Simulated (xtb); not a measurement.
The xtb input:
```
$ xtb mol.xyz --gfn 2 --opt vtight --json

# file mol.xyz
8

C     -0.74321482     0.26901280     0.12517212
C      0.53616884    -0.43519838    -0.10972511
I      2.21176529     0.80841281     0.39161825
H     -0.88974466     0.55482350     1.14126004
H     -1.56286558    -0.38695329    -0.20782157
H     -0.84029584     1.13563047    -0.52255226
H      0.66679762    -1.32410941     0.53541210
H      0.68017506    -0.66705400    -1.23369565
```

Q: What does this run give for the total energy at the end of the optimisation, dipole moment, HOMO-LUMO gap?

A: 
```json
{
  "total_energy_at_the_end_of_the_optimisation": "-10.6388 Eh",
  "dipole_moment": "3.97 D",
  "HOMO-LUMO gap": "4.66 eV"
}
```
